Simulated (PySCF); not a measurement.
Electrostatic solvation of a mixed set.

All values: wB97X-D/def2-SVPD (PySCF, non-relativistic), each on one gas-phase PBE0-D3(BJ)/def2-SVP geometry that isn't relaxed in the solvent. The solvent is an IEF-PCM continuum (van der Waals radii × 1.2). The model holds no explicit solvent molecules, cavitation or dispersion. Spin–orbit coupling is left out although an atom past zinc is present.

Question: Order them by E(solvent) − E(gas) in acetonitrile (ε = 35.69), most negative first (kcal/mol).
A. `[CH:1]#[C:2][c:3]1[n:4][se:5][n:6][c:7]1[CH:8]1[CH2:9][CH2:10]1` with N6–C7–C8–C9 -36°
B. `[N:1]#[C:2][C:3]1=[CH:4][Se:5][CH2:6][C@@H:7]([C:8]#[N:9])[CH2:10]1` with C3–C4–Se5–C6 -5°, C4–Se5–C6–C7 36°, Se5–C6–C7–C8 171°, C6–C7–C10–C3 59°
C. `[CH3:1][c:2]1[se:3][n:4][cH:5][c:6]1/[CH:7]=[CH:8]/[C:9]#[N:10]` with C5–C6–C7–C8 0°
D. `[CH2:1]1[CH2:2][N:3]([CH:4]2[CH2:5][CH2:6]2)[SiH2:7][NH:8]1` with C2–N3–C4–C5 144°, N8–C1–C2–N3 36°, C1–C2–N3–C4 167°, N3–C4–C5–C6 -110°, C2–N3–Si7–N8 6°

Answer: B (-13.3), C (-10.8), A (-5.5), D (-3.3).

```
                   SMILES  charge  ΔE (kcal/mol)  polarisation term (kcal/mol)  HOMO shift (eV)  dipole gas (D)  dipole solvent (D)  atoms  lowest singlet, gas (eV)  lowest singlet, solvent (eV)
N#CC1=C[Se]C[C@@H](C#N)C1       0          -13.3                         -16.4            +0.44            4.19                5.70     16                      4.73                          4.62
      Cc1[se]ncc1/C=C/C#N       0          -10.8                         -13.5            +0.19            4.38                5.72     16                      4.56                          4.43
       C#Cc1n[se]nc1C1CC1       0           -5.5                          -6.4            -0.04            1.86                2.53     16                      4.39                          4.25
      C1CN(C2CC2)[SiH2]N1       0           -3.3                          -3.7            +0.01            0.92                1.24     20                      5.92                          5.92
```

The polarisation term is half the interaction of the solute with the induced surface charges. Singlets are vertical TDDFT energies (frozen core, non-equilibrium response), the lowest in each medium.

The pairwise dispersion term of wB97X-D wasn't added to the energies; at a given geometry it leaves orbitals and properties as they are.

Timing: 8 timed runs behind this (TDDFT wB97X-D/def2-SVPD; inputs of 16 to 20 atoms) took 57 s to 10 min of wall time each (median 2.2 min), on one thread of Arm Neoverse V1 or Intel Xeon at 2.5 GHz (where recorded). Some hosts were shared with other jobs, which can slow a run.
